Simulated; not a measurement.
Computed with an electronic-structure code on PBE0-D4/def2-TZVP structures; ΔE is electronic, products minus reactants. CBS: MP2 limit from def2 TZ/QZ plus the TZ coupled-cluster correction, frozen cores. DFT in def2-TZVPP. Elements past krypton have def2 core potentials. For Hf, Zr outer-core shells are correlated without core-valence functions, which leaves a few kJ/mol of doubt a bond. One conformer a species, not always the lowest.

`[OH][Zr]([Cl])([Cl])[Cl]` + `CC(C)[NH][Hf]([F])([Cl])[Cl]` → `CC(C)[NH][Zr]([Cl])([Cl])[Cl]` + `[OH][Hf]([F])([Cl])[Cl]`  (redistribution)

| species | B2PLYP energy (Eh) |
| --- | --- |
| `[OH][Zr]([Cl])([Cl])[Cl]` | -1503.36439 |
| `CC(C)[NH][Hf]([F])([Cl])[Cl]` | -1242.03104 |
| `CC(C)[NH][Zr]([Cl])([Cl])[Cl]` | -1601.32360 |
| `[OH][Hf]([F])([Cl])[Cl]` | -1144.07381 |

Work out ΔE.

ΔE = (-1601.32360) + (-1144.07381) − (-1503.36439) − (-1242.03104) = -0.00198 Eh = -5.2 kJ/mol. CCSD(T)/CBS gives -6.8 kJ/mol.

Largest T1 diagnostic among the species: 0.016.

The D4 term adds −4.2 kJ/mol with B3LYP and −2.6 kJ/mol with PBE0; it sums over pairs of atoms, weighted by their polarisabilities, and B3LYP, whose exchange is more repulsive, gets the larger term. Leaving LDA and LC-ωPBE aside and taking each functional with its dispersion term where it has one, the values, not all of them listed here, spread over 4.0 kJ/mol, from revPBE-D4 to ωB97X-V. In def2-TZVPP, CCSD(T) changes the Hartree–Fock value by −3.7 kJ/mol (the triples alone add −0.9 kJ/mol) and MP2 changes it by −5.9 kJ/mol.

B3LYP here is the variant with VWN-RPA as its local correlation; programs differ in this.

Wall-clock times of runs on species here (6 to 16 atoms): revPBE-D4/def2-TZVPP single point (4 runs), 2.7 to 3.3 s each on 2 to 4 threads, plus one NVIDIA H100 GPU for 2 of the runs; PBE0-D4/def2-TZVP vibrational analysis (4 runs), 2.3 to 3.8 min each on 2 to 4 threads, plus one NVIDIA H100 GPU for 2 of the runs. They ran on AMD EPYC 7R13 or Arm Neoverse N1 (where recorded). Some hosts and some GPUs were shared, so the times are rough. The program was a development build.
